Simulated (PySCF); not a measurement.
**²⁹Si chemical shifts**

[PySCF: PBE0/pcSseg-1 with gauge-including orbitals; GFN2-xTB structure; non-relativistic; fast rotation and ring inversion assumed for equivalent nuclei; no solvent model; one computed conformer]

Shieldings were converted by a linear fit to measured shifts: ²⁹Si: δ = 279.94 − 0.822σ (rms 8.9 ppm, 72 shifts, 25.8 ppm with the 6 outliers that the fit left out vs TMS, solution or neat liquid). A few per cent of atoms miss by over 2 rms, more outside the fitted compound classes.

**Question.** Give the ²⁹Si shifts of `C[P@]1(=S)CC=C([SiH3])C1`, `N[SiH2][C@@H]([SiH3])[SiH2]C(F)(F)F`, `[SiH3][Si@H](P)[SiH2]C(Cl)(Cl)Cl`.

**Answer.** 
| compound | environment | δ (ppm) |
| --- | --- | --- |
| C[P@]1(=S)CC=C([SiH3])C1 | silicon bonded to C, 3 H | -68.5 |
| [NH2:1][SiH2:2][C@@H:3]([SiH3:4])[SiH2:5][C:6]([F:7])([F:8])[F:9] | Si2: silicon bonded to C, N, 2 H | -32.1 |
| [NH2:1][SiH2:2][C@@H:3]([SiH3:4])[SiH2:5][C:6]([F:7])([F:8])[F:9] | Si5: silicon bonded to 2 C, 2 H | -40.2 |
| [NH2:1][SiH2:2][C@@H:3]([SiH3:4])[SiH2:5][C:6]([F:7])([F:8])[F:9] | Si4: silicon bonded to C, 3 H | -66.2 |
| [SiH3:1][Si@H:2]([PH2:3])[SiH2:4][C:5]([Cl:6])([Cl:7])[Cl:8] | Si4: silicon bonded to C, Si, 2 H | -21.5 |
| [SiH3:1][Si@H:2]([PH2:3])[SiH2:4][C:5]([Cl:6])([Cl:7])[Cl:8] | Si1: silicon bonded to Si, 3 H | -93.0 |
| [SiH3:1][Si@H:2]([PH2:3])[SiH2:4][C:5]([Cl:6])([Cl:7])[Cl:8] | Si2: silicon bonded to P, 2 Si, H | -96.7 |

**Question.** Order these by ²⁹Si shift, lowest first.
A. [SiH3]C[C@@H]1C=C1Cl
B. CCCN([SiH3])NC
C. C#C[C@@H](CC)[Si@@H](Cl)C(=C)C

**Answer.** A (-68.6 ppm, silicon bonded to C, 3 H), B (-53.6 ppm, silicon bonded to N, 3 H), C (-11.0 ppm, silicon bonded to 2 C, Cl, H).

Cost: 6 timed runs behind this (PBE0/pcSseg-1 NMR shielding; inputs of 13 to 23 atoms) needed 27 s to 2.3 min of wall time each (median 71 s), on one thread of various AMD EPYC, Arm Neoverse and Intel Xeon processors. The hosts were shared with other jobs.
